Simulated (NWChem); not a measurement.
|  | SMILES | formula | geometry optimised at |
|---|---|---|---|
| A | [NH]=[W](=[O])([F])[SH] | WNH2SOF | PBE0/def2-SVP |
| B | PB(O)O | BPH4O2 | PBE0/def2-SVP |
| C | O[SiH]1OCO1 | CH4O3Si | PBE-D3(BJ)/def2-SVP |
| D | O=CO[SiH2][SiH3] | CH6O2Si2 | PBE0/def2-SVP |

### Question
Rank by dipole moment, lowest first, as NWChem gives it at Hartree-Fock/def2-SVP; def2 core potentials past Kr. Flexible species stand in one conformer each, which need not be the lowest.

### Answer
C (1.05 D), D (1.56 D), A (2.91 D), B (3.86 D)
